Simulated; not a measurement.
Reactions of `CB1B[SiH2]1`.

Computed with an electronic-structure code on PBE0-D4/def2-TZVP structures; ΔE is electronic, products minus reactants. CBS: MP2 limit from def2 TZ/QZ plus the TZ coupled-cluster correction, frozen cores. This one scheme is used for every species, atoms too. No spin–orbit coupling; open shells (•) take unrestricted orbitals. Spin–orbit coupling would lower the free atoms: a little for B, C, Si. For Ga, Se outer-core shells are correlated without core-valence functions, so the limit isn't a true one: a few kJ/mol of doubt a bond, and 10 to 20 or more in all where bonds break to atoms. Scalar relativity is left out up to krypton. One conformer a species, not always the lowest.

Q: Order these by ΔE at CCSD(T)/CBS, lowest first. (An estimate is asked.)
A. `CB1B[SiH2]1` + `[AlH2][SeH]` → `C[Se][AlH2]` + `B1B[SiH2]1`
B. `CB1B[SiH2]1` + `NB(N)O` → `CNB(N)O` + `B1B[SiH2]1`
C. `CB1B[SiH2]1` + `[GaH3]` → `[GaH2][B]1B[SiH2]1` + CH₄
D. `CB1B[SiH2]1` + SiH₄ → `[SiH3]B1B[SiH2]1` + CH₄
E. `CB1B[SiH2]1` → 2 B• + C• + 6 H• + Si•
F. `CB1B[SiH2]1` + NH₃ → `NB1B[SiH2]1` + CH₄
G. `CB1B[SiH2]1` + H–F → `FB1B[SiH2]1` + CH₄
H. `CB1B[SiH2]1` → `B1B[SiH2]1` + `[CH2]` (triplet)

A: G (-117.2 kJ/mol), F (-98.8 kJ/mol), C (-47.4 kJ/mol), D (-20.4 kJ/mol), A (+59.9 kJ/mol), B (+85.8 kJ/mol), H (+484.0 kJ/mol), E (+3432.3 kJ/mol).

Largest T1 diagnostic: 0.016, for `FB1B[SiH2]1`.

Wall times of runs on species here (2 to 12 atoms): PBE0-D4/def2-TZVP relaxation (16 runs), 0.76 s to 1.9 min each on 2 to 4 threads; PBE0-D4/def2-TZVP vibrational analysis (15 runs), 1.2 s to 4.7 min each on 2 threads. They ran on various AMD EPYC and Arm Neoverse processors (where recorded). Some hosts were shared with other jobs. The program was a development build.
